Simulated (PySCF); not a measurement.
Isomers of C2H7NSi, one GFN2-xTB conformer each. Single-point energies are computed at PBE0/pcSseg-1 (PySCF, gas phase, no added dispersion term), electronic only.

Task: Rank them by PBE0/pcSseg-1 energy, lowest first (kJ/mol).
A. `[CH2:1]=[CH:2][SiH2:3][NH2:4]` with C1–C2–Si3–N4 143°, C2–Si3–N4–H 174° and -49°
B. `C/N=C/[SiH3]`
C. `C/C=N\[SiH3]`

Result: A (0.0), C (35.7), B (98.1).

As drawn, the lowest has an N–H bond and a C=C bond outside aromatic rings, which the highest lacks; the highest has a C=N bond, which the lowest lacks. GFN2-xTB itself gives, in the same order: 79.2, 0.0, 99.8. GFN2-xTB puts C/C=N\[SiH3] lowest instead; measured from each level's own lowest isomer, the values differ by up to 79.2 kJ/mol (C=C[SiH2]N: 79.2 against 0.0).

Task: Which frontier levels, dipoles and rotational constants go with these structures?

Result: 
| SMILES | HOMO (eV, PBE0/pcSseg-1) | LUMO (eV) | dipole (D) | A, B, C (MHz) |
| --- | --- | --- | --- | --- |
| C=C[SiH2]N | -7.27 | -0.32 | 1.07 | 15796, 3170, 2836 |
| C/C=N\[SiH3] | -6.76 | -0.39 | 2.10 | 15445, 3250, 2822 |
| C/N=C/[SiH3] | -6.95 | -0.52 | 1.32 | 31296, 2441, 2358 |

Timing: 3 timed runs behind this (PBE0/pcSseg-1 NMR shielding; inputs of 11 atoms) took 7.3 to 17 s of wall time each, on one thread of Arm Neoverse V1 or Intel Xeon Platinum 8259CL (where recorded). Some hosts were shared with other jobs, which can slow a run.
